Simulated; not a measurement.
Values are calculated unless marked as measured or tabulated.
All-electron atom: Po55+ in [Ar] 3d10 4s1. Code: a radial shooting solver on a logarithmic mesh with Libxc functionals. Model: non-relativistic Kohn-Sham, r2SCAN, spin-polarised, spherical densities, point nucleus; open shells are filled with parallel spins first (spin-orbit coupling, left out, can overturn this in heavy ions); meta-GGA in the generalised Kohn-Sham scheme; relativity is left out, which matters for an element this heavy.

Normalised radial functions P(r) = r R(r), r in bohr:

```
   r/bohr * 3s down, o 3d up (the largest magnitude, 2.67, reaches the edge; | marks zero, & curves that meet)
0.0005973                             o*
0.0007593                             o *
0.0009653                             o *
 0.001227                             o  *
 0.001547                             o  *
 0.001967                             o   *
 0.002501                             o    *
 0.003179                             o     *
 0.004042                             o      *
 0.005138                             o       *
 0.006479                             o        *
 0.008237                             o         *
  0.01047                             o        *
  0.01331                             |o      *
  0.01692                             |o    *
  0.02151                             | &
  0.02713                         *   |  o
  0.03449                   *         |    o
  0.04384              *              |        o
  0.05574             *               |            o
  0.07085                  *          |                 o
  0.09007                             *                      o
   0.1145                             |             *            o
   0.1444                             |                       * o
   0.1836                             |                     o    *
   0.2334                             |              o     *
   0.2967                             |       o  *
   0.3771                             |  o*
   0.4794                             |&
   0.6046                             &
   0.7686                             &
   0.9771                             &
```

3s down: eigenvalue -6308.7 eV, 2 radial nodes at r = 0.0231, 0.0904 bohr, <r> = 0.185 bohr, 90 % of the charge inside 0.268 bohr. 3d up: eigenvalue -5660.7 eV, 0 radial nodes, <r> = 0.152 bohr, 90 % of the charge inside 0.233 bohr.

Run time: the calculation behind this took 0.12 s on one thread (processor not recorded).
